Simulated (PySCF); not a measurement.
Electron correlation in Fm (fermium, neutral)

[Rn] 5f11 6d1 7s2, one real determinant (an excited configuration). All numbers are calculated (PySCF 2.14, the spin-free X2C one-electron Hamiltonian (Gaussian nucleus), in cc-pVDZ-X2C). Frozen: [Kr] 4d10 4f14; 40 electrons correlated.

MP2 pair energies summed by pair of shells (mhartree):

```
 pair   energy  share (%)
5f-5f  -276.94       23.4
5f-6p  -242.21       20.5
5d-5f  -174.28       14.7
6p-6p   -89.26        7.5
5d-5d   -58.05        4.9
5d-6p   -57.08        4.8
5f-6s   -43.07        3.6
6p-7s   -30.81        2.6
5p-5d   -24.37        2.1
5f-7s   -24.02        2.0
5p-5f   -22.42        1.9
6s-6p   -21.81        1.8
5d-6s   -21.13        1.8
6p-6d   -17.65        1.5
5f-6d   -16.00        1.4
7s-7s   -15.70        1.3
6d-7s   -12.01        1.0
5p-6p    -5.77        0.5
5p-5p    -5.72        0.5
5s-5d    -3.93        0.3
6s-6s    -3.75        0.3
5s-5f    -3.16        0.3
5p-6s    -3.09        0.3
5d-7s    -3.02        0.3
5d-6d    -2.38        0.2
5s-5p    -2.32        0.2
6s-6d    -1.41        0.1
6s-7s    -1.23        0.1
5s-6p    -0.44        0.0
5s-5s    -0.41        0.0
```

Total MP2 correlation energy: -1184.0 mhartree.

Same-spin part -459.09 and opposite-spin part -724.95 mhartree; SCS-MP2 scales them by 1/3 and 6/5 to -1023.0 mhartree.

The reference is one real determinant that mixes LS terms of this configuration.

This basis was not built for core-valence correlation, so the inner-shell part is incomplete.
